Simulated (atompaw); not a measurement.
## PBE PAW (atompaw) dataset for Ag (Z = 47), scalar-relativistic all-electron reference.

The input file (atompaw 4.2.0.5):

```
Ag 47
GGA-PBE scalarrelativistic loggrid 1500 logderivrange -10 5 376
5 5 4 0 0 0
5 0 0
5 1 0
0 0 0
c
c
c
v
v
c
c
v
v
c
v
2
1.40 1.05 1.30 1.25
n
n
y
-0.2
n
modrrkj vanderbiltortho sinc
bessel
1.40
1.40
1.30
1.40
1.40
1.15
PWSCFOUT
UPFDX 0.0125d0 UPFXMIN -7.d0 UPFZMESH 47.d0
END
```

Command:

```bash
atompaw < Ag.input > Ag.log
```

The program printed (summary file):

```
[... start of the log left out ...]
   Valence                  :     -556.62504733801688

 PAW parameters:
       lmax =            2
         rc =    1.4017382181869147
        irc =         1033
   rc_shape =    1.0532620684349268
    rc_vloc =    1.3079018741773365
    rc_core =    1.2524709713831965
   Vloc: truncated form - Vps(r)=A.sin(qr)/r for r<rc
   Projector type: modified RKKJ projectors + Vanderbilt ortho.
   Sinc^2 compensation charge shape zeroed at   1.0533E+00

 Number of basis functions     6
 No.   n  nodes  l      Energy         Cp coeff         Occ
  1    4    3    0   -0.7590687E+01  0.2886670E+01  0.2000000E+01
  2    5    4    0   -0.8294928E+00 -0.5993310E+01  0.0000000E+00
  3    4    2    1   -0.4911473E+01 -0.5917748E+01  0.6000000E+01
  4    5    3    1   -0.4626684E+00 -0.2004678E+03  0.0000000E+00
  5    4    1    2   -0.1149425E+01  0.7929242E+00  0.1000000E+02
  6  999    2    2   -0.2000000E+00  0.1678606E-01  0.0000000E+00

 Eigenvalues of overlap operator (in the basis of projectors):
    1       -6.02945987E-02
    2        3.73513601E-01
    3        1.13469444E+00
    4        2.84999571E+00
    5        5.04734926E+01
    6        3.06246602E+02

The overlap operator has at least one negative eigenvalue!
It might be not positive definite...
Program is stopping.
This probably means that your projectors are too similar
or that your PAW basis is incomplete.
Advice: try to change your input parameters (f.i. : reference energies).
```

The run stopped because the overlap operator built from these waves and projectors is not positive definite.

The run took about 1 s on one core of a shared server CPU.
